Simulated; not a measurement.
Reaction (formal exchange of groups at the Si–N bond): `C=N[SiH](O)[GaH2]` + SiH₄ → `O[SiH]([SiH3])[GaH2]` + `C=N`

Gas-phase electronic energies from the program, PBE0-D4/def2-TZVP geometries. CCSD(T)/CBS adds triple-zeta CCSD(T) − MP2 to the extrapolated MP2 energy (def2 sets, frozen cores). This one scheme is used for every species. DFT in def2-TZVPP. B3LYP here is the variant with VWN-RPA as its local correlation; programs differ in this. For Ga outer-core shells are correlated without core-valence functions, which leaves a few kJ/mol of doubt a bond. Scalar relativity is left out up to krypton. Each species was taken in one conformer, which may not be the lowest.

Task: Is it downhill or uphill in electronic energy at CCSD(T)/CBS, and by how much? (An estimate is asked.)

Result: The calculation gave: Uphill: ΔE = +11.1 kcal/mol.

Task: What do these levels give: PBE-D4, r2SCAN, B3LYP, CAM-B3LYP, CCSD/def2-TZVPP, HF/def2-QZVPP? (Best estimate.)

Result: Computed: PBE-D4 7.3, r2SCAN 10.0, B3LYP 11.4, CAM-B3LYP 12.8, CCSD/def2-TZVPP 11.7, HF/def2-QZVPP 15.4 kcal/mol.

Largest T1 diagnostic among the species: 0.014.

In def2-TZVPP, CCSD(T) changes the Hartree–Fock value by −3.8 kcal/mol (the triples alone add −0.3 kcal/mol) and MP2 changes it by −1.7 kcal/mol. From PBE to PBE0 (25 % exact exchange), in def2-TZVPP and without D4, ΔE moves by +1.1 kcal/mol. Leaving LDA and LC-ωPBE aside and taking each functional with its dispersion term where it has one, the values, not all of them listed here, spread over 5.6 kcal/mol, from PBE-D4 to BHLYP-D4. LDA lies +1.7 kcal/mol from PBE without D4.

Wall-clock times of runs on species here (5 to 11 atoms): PBE-D4/def2-TZVPP single point (4 runs), 0.6 to 4.7 s each on 2 to 4 threads; PBE0-D4/def2-TZVP vibrational analysis (4 runs), 9 s to 2.5 min each on 2 to 4 threads, plus one NVIDIA H100 GPU for one of the runs. They ran on AMD EPYC 7R13 or Arm Neoverse V2 (where recorded). Some hosts and some GPUs were shared, so the times are rough. The program was a development build.
